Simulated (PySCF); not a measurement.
# cis-Sn(OMe2)2F4: computed shieldings and shifts

cis-Sn(OMe2)2F4, C4H12F4O2Sn, point group C2.

Geometry (Å), atoms numbered from 1 in this order:
```xyz
23

Sn   -1.0877   -0.0523   -1.1091
O    -0.9031    0.0663    1.1465
C    -1.8701   -0.6961    1.8619
C    -0.5460    1.2917    1.7679
H    -1.9834   -1.6412    1.3201
H    -2.8319   -0.1628    1.8949
H    -1.4963   -0.8836    2.8807
H    -1.4196    1.9581    1.8427
H    -0.1439    1.0808    2.7715
H     0.2117    1.7660    1.1375
F    -0.7899   -0.1929   -3.0114
O     1.1660   -0.0604   -0.8797
C     1.8673    0.6873   -1.8679
C     1.8329   -1.2381   -0.4509
H     1.2846    1.5985   -2.0403
H     1.9495    0.1095   -2.8007
H     2.8667    0.9419   -1.4814
H     1.9543   -1.9419   -1.2891
H     2.8175   -0.9633   -0.0408
H     1.2076   -1.7025    0.3169
F    -2.9968    0.0161   -0.8340
F    -0.7447    1.8615   -0.9992
F    -0.8949   -1.9435   -0.6843
```

GIAO calculations in PySCF 2.14 on the PBE0-D3(BJ)/def2-SVP structure: isolated species, scalar relativity only through the core potential, equivalent atoms averaged; basis pcSseg-1 (def2-TZVP on Sn).

**Question.** Give the isotropic shieldings (ppm) with PBE0, wB97X-D.

**Answer.** 
| atoms | environment | PBE0 | wB97X-D |
| --- | --- | --- | --- |
| F22/F23 | fluorine bonded to Sn | 335.8 | 342.5 |
| F11/F21 | fluorine bonded to Sn | 337.0 | 344.2 |
| O2/O12 | oxygen bonded to 2 C, Sn | 297.8 | 302.6 |
| C3/C4/C13/C14 | carbon bonded to O, 3 H | 120.8 | 120.9 |
| H5/H6/H7/H8/H9/H10/H15/H16/H17/H18/H19/H20 | hydrogen on a carbon bonded to O | 27.56 | 27.67 |
| HOMO–LUMO gap (eV) | – | 7.78 | 11.51 |

**Question.** And the chemical shifts, against references computed in the same way?

**Answer.** 
```
                                     atoms  nucleus, reference    PBE0  wB97X-D
                                   F22/F23          19F, CFCl3  -158.6   -155.3
                                   F11/F21          19F, CFCl3  -159.8   -157.0
                                    O2/O12            17O, H2O    36.7     30.6
                             C3/C4/C13/C14            13C, TMS    63.6     63.7
H5/H6/H7/H8/H9/H10/H15/H16/H17/H18/H19/H20             1H, TMS    3.71     3.71
```

**Question.** Which part of the shielding of F22/F23 depends on the functional?

**Answer.** Diamagnetic: PBE0 477, wB97X-D 478 ppm; paramagnetic: PBE0 -141, wB97X-D -135 ppm. The diamagnetic part, set mainly by inner electrons, hardly moves; the paramagnetic part goes with low-lying magnetically allowed excitations and carries the spread.

Sn is described by an effective core potential, so it has no shielding of its own here; spin–orbit effects on the atoms bonded to it, which can be large, are absent, and the values of these neighbours are rough. The averaged H atoms aren't alike in the static structure (σ from 26 to 28 ppm); the average presumes fast exchange among these sites. Unscaled 19F shifts against computed CFCl3 carry errors that often reach 10 to 50 ppm. Experimental scales use liquid or dissolved standards, which lie at an offset from isolated H2O (liquid H2O: subtract about 36 ppm).

Wall-clock times with 23 atoms in the input: wB97X-D/pcSseg-1 Sn:def2-TZVP NMR shielding, 34 s; PBE0/pcSseg-1 Sn:def2-TZVP NMR shielding, 35 s. They ran on 2 threads of AMD EPYC 9R45. The times give a sense of scale, and aren't a controlled comparison. The hosts were shared with other jobs, which can slow a run.
